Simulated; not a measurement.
The first iterations of a band of CH5BClN + H2O (12 atoms, charge 0, multiplicity 1).

Level of theory: RHF/6-31G*.

- movable images: 9
- climbing image: yes
- spring: 5.0 eV/Å²
- optimiser: quadratic models (default)
- start path: through a guess of the saddle point
- force threshold: 0.05 eV/Å
- iteration limit: 60
- end points: relaxed

Image 0:

```xyz
12
Properties=species:S:1:pos:R:3
B -0.050 0.457 0.205
C 0.001 0.523 1.779
H -0.968 0.347 2.240
H 0.693 -0.224 2.157
H 0.365 1.490 2.116
Cl 1.430 0.835 -0.741
N -1.189 0.098 -0.519
H -2.076 -0.019 -0.080
H -1.229 0.125 -1.515
O -0.089 -2.992 0.427
H -0.476 -2.318 -0.116
H -0.737 -3.189 1.089
```

Image 10:

```xyz
12
Properties=species:S:1:pos:R:3
B -0.113 -0.769 -1.270
C -0.054 -0.146 2.971
H -1.081 -0.451 3.140
H 0.510 -0.267 3.889
H -0.031 0.895 2.668
Cl 1.248 -0.385 -2.366
N -1.212 0.098 -1.240
H -2.006 -0.033 -0.653
H -1.256 0.915 -1.804
O 0.009 -1.893 -0.527
H -0.730 -2.075 0.037
H 0.390 -0.757 2.195
```

| iteration | highest image above the first end (eV) | largest band force component (eV/Å) |
| --- | --- | --- |
| 1 | 6.482 | 36.020 |
| 2 | 4.108 | 3.459 |
| 3 | 3.477 | 4.369 |
| 4 | 3.180 | 2.303 |
| 5 | 2.840 | 2.501 |
| 6 | 2.548 | 2.514 |
| 7 | 2.275 | 1.568 |

Question: Does the band converge within its limit, and where does its top end?

Answer: It converged. It ended after 23 iterations with the highest image 2.704 eV above the first end. Neighbouring images differ by up to 2.7 eV, so the band resolves the path poorly. A vibrational analysis at the climbing image gives one clearly imaginary mode, 2006i cm⁻¹: a first-order saddle point. The orbitals stay closed-shell, which can raise the energy where a bond breaks towards radicals; this wasn't checked here.

The run took 8.2 min on 1 thread of Arm Neoverse V1 (shared host), peak memory 0.18 GiB.
